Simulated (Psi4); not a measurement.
F3OTa, singlet, at a GFN2-xTB geometry (such geometries of metal compounds can be far from the true shape) (core potentials on Ta).

The Psi4 input:
```
memory 2 GB

molecule {
0 1
Ta    0.01693925    0.00907486   -0.01955256
O     1.06782099    0.57206336   -1.23255967
F     0.97007396   -0.95600876    1.21861489
F    -1.26946365   -1.06429425   -0.77185379
F    -0.78718062    1.43819507    0.80744046
}

set {
  basis def2-tzvp
}

energy('svwn')
print_variables()
```

Problem. What does this run give for the nuclear repulsion energy, total energy, dipole moment, number of basis functions?

Solution. 
- nuclear repulsion energy: 215.9324 Eh
- total energy: -430.6754 Eh
- dipole moment: 1.65 D
- number of basis functions: 164
